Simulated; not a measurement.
Consider the formal exchange of groups at the Si–O bond: `O[SiH](O)F` + `CBOC=O` → `CBO[SiH](O)F` + `O=CO`.

Isolated molecules relaxed with PBE0-D4/def2-TZVP; ΔE leaves out vibrations. CBS: MP2 limit from def2 TZ/QZ plus the TZ coupled-cluster correction, frozen cores. This one scheme is used for every species. Functionals use def2-TZVPP. B3LYP here is the variant with VWN-RPA as its local correlation; programs differ in this. One conformer a species, not always the lowest.

Is it downhill or uphill in electronic energy at CCSD(T)/CBS, and by how much? (Estimate.)

Computed: Downhill: ΔE = -0.27 eV.

What do these levels give: r2SCAN-D4, B3LYP-D4, ωB97X-V, ωB97M-V, PBE, PBE0, MP2/def2-TZVPP, CCSD/def2-TZVPP, CCSD(T)/def2-TZVPP, MP2/def2-QZVPP, SCS-MP2/def2-QZVPP, CCSD/CBS(def2)? (An estimate is asked.)

Computed: r2SCAN-D4 -0.31, B3LYP-D4 -0.31, ωB97X-V -0.29, ωB97M-V -0.29, PBE -0.31, PBE0 -0.30, MP2/def2-TZVPP -0.28, CCSD/def2-TZVPP -0.28, CCSD(T)/def2-TZVPP -0.28, MP2/def2-QZVPP -0.27, SCS-MP2/def2-QZVPP -0.27, CCSD/CBS(def2) -0.27 eV.

Largest T1 diagnostic among the species: 0.016.

Wall-clock times of runs on species here: CCSD(T)/def2-QZVPP single point (2 runs), 5.5 s to 8 min each. They ran on 2 threads of AMD EPYC (where recorded), plus one NVIDIA H100 GPU for one of the runs. Some shared hosts and GPUs; development build.
